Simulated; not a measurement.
Reactions of BH$_{6}$NOSiZn, SMILES `[OH][Zn][NH]B[SiH3]`.

Isolated molecules relaxed with PBE0-D4/def2-TZVP; ΔE leaves out vibrations. CBS: MP2 limit from def2 TZ/QZ plus the TZ coupled-cluster correction, frozen cores. This one scheme is used for every species, atoms too. For atomizations the MP2-based limit and the directly extrapolated one differ by several kJ/mol either way, and by 10 to 25 for some Ge, Se and Sn compounds, so smaller differences from it don't rank the levels. Open shells (•) are unrestricted, without spin–orbit coupling. Spin–orbit coupling would lower the free atoms: a little for B, O, Si. Scalar relativity is left out up to krypton. One conformer a species, not always the lowest. Close contacts that the SMILES don't draw, and that count in the energies: Zn···N 2.18 Å in `NB([SiH3])[O][ZnH]`.

(1) Order these by ΔE at CCSD(T)/CBS, lowest first. (An estimate is asked.)
A. `[OH][Zn][NH]B[SiH3]` + `CNC` → `CN(C)B[SiH3]` + `[NH2][Zn][OH]`
B. `[OH][Zn][NH]B[SiH3]` + `CO[SiH3]` → `C[O][Zn][OH]` + `[SiH3]BN[SiH3]`
C. `[OH][Zn][NH]B[SiH3]` + BH₃ → `BB[SiH3]` + `[NH2][Zn][OH]`
D. `[OH][Zn][NH]B[SiH3]` + H₂O → `OB[SiH3]` + `[NH2][Zn][OH]`
E. `[OH][Zn][NH]B[SiH3]` → B• + 6 H• + N• + O• + Si• + Zn (atom)
F. `[OH][Zn][NH]B[SiH3]` + HCl → `[SiH3]BCl` + `[NH2][Zn][OH]`
G. `[OH][Zn][NH]B[SiH3]` + `OCS` → `[SiH3]BOCS` + `[NH2][Zn][OH]`
H. `[OH][Zn][NH]B[SiH3]` → `NB([SiH3])[O][ZnH]`

Largest T1 diagnostic: 0.017, for Zn (atom).

Results:

(1) H (-70.1 kJ/mol), A (-5.9 kJ/mol), G (+8.6 kJ/mol), D (+24.6 kJ/mol), B (+53.8 kJ/mol), F (+64.1 kJ/mol), C (+144.0 kJ/mol), E (+3495.2 kJ/mol).

Wall times of runs on species here (2 to 15 atoms): PBE0-D4/def2-TZVP relaxation (16 runs), 0.65 s to 2.2 min each; PBE0-D4/def2-TZVP vibrational analysis (13 runs), 0.8 s to 5.6 min each. They ran on 2 to 4 threads of various AMD EPYC, Arm Neoverse and Intel Xeon processors (where recorded). Some hosts were shared, and the program was a development build.
